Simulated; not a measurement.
Neutral rutherfordium, configuration [Rn] 5f14 6d2 7s2 (the NIST ground configuration). Method: scalar-relativistic Kohn-Sham, exchange-only LDA, spin-polarised, spherical densities, finite nucleus; open shells are filled with parallel spins first (spin-orbit coupling, left out, can overturn this in heavy ions); Fermi nuclear charge, rms radius 5.95 fm (estimated from 0.836 A^(1/3) + 0.57 fm); computed with a radial shooting solver on a logarithmic mesh with Libxc functionals.

Radial electron density D(r) = 4 pi r^2 rho(r):

| r (bohr) | D(r) (e/bohr) | spin D(r) |
|---|---|---|
| 0.001266 | 55.87 | -0.0000111 |
| 0.001743 | 76.80 | -0.0000169 |
| 0.0024 | 101.4 | -0.0000273 |
| 0.003305 | 126.9 | -0.0000481 |
| 0.004552 | 147.9 | -0.0000941 |
| 0.006319 | 157.5 | -0.000201 |
| 0.008702 | 151.5 | -0.000422 |
| 0.01198 | 138.0 | -0.000799 |
| 0.0165 | 139.0 | -0.00116 |
| 0.02273 | 170.8 | -0.000528 |
| 0.0313 | 208.5 | 0.00355 |
| 0.0431 | 200.8 | 0.0138 |
| 0.05936 | 169.1 | 0.0263 |
| 0.08174 | 191.9 | 0.0228 |
| 0.1126 | 202.4 | -0.00478 |
| 0.155 | 144.5 | -0.00891 |
| 0.2135 | 152.5 | 0.0298 |
| 0.294 | 134.2 | 0.0125 |
| 0.4049 | 66.29 | 0.0185 |
| 0.5575 | 59.64 | 0.0735 |
| 0.7678 | 44.27 | -0.0533 |
| 1.066 | 23.68 | 0.0900 |
| 1.468 | 11.42 | 0.607 |
| 2.021 | 4.241 | 0.840 |
| 2.784 | 1.776 | 0.634 |
| 3.834 | 0.8296 | 0.303 |
| 5.279 | 0.2500 | 0.0904 |
| 7.27 | 0.03910 | 0.0170 |
| 10.01 | 0.003066 | 0.00193 |

D(r) has 5 maxima, at r = 0.00652, 0.0353, 0.101, 0.239, 0.549 bohr, and minima at 0.0141, 0.0623, 0.173, 0.479 bohr, inside which lie 1.80, 10.66, 30.29, 63.31 electrons.

The run behind this needed 2.3 s on one thread (processor not recorded).
